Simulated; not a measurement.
Results of a calculation; reference values are marked as such.
Task: Fr I, 87 electrons, occupied as [Rn] 7s1. Level of theory: scalar-relativistic Kohn-Sham, PBEsol, spin-unpolarised, spherical densities, finite nucleus; Fermi nuclear charge, rms radius 5.6951 fm; hard spherical wall at 3 bohr (a radial shooting solver on a logarithmic mesh with Libxc functionals). Some entries of the table are withheld. Estimate them.

orbital  occ.  eigenvalue (eV)  <r^2> (bohr^2)
1s          2        -101246.4       0.0003058
2s          2        -18501.76        0.004602
2p          6        -15645.56        0.004006
3s          2        -4543.329         0.02951
3p          6        -3737.946         0.03104
3d         10        -2976.233         0.02576
4s          2        -1078.403          0.1385
4p          6        -814.7099          0.1599
4d         10        -528.3803          0.1767
4f         14        -217.4680          0.1870
5s          2        -196.1755          0.6330
5p          6        -118.6866          0.8187
5d         10         -34.0481           1.268
6s          2          -7.4344             (1)
6p          6          12.4503           3.450
6d          0          40.9515           3.852
7s          1          69.7552             (2)
7p          0          94.6531           3.782

Result: 
(1) 6s <r^2> (bohr^2): 2.938
(2) 7s <r^2> (bohr^2): 3.880

Run time: the calculation behind this took 0.14 s (wall time) on one thread (processor not recorded).
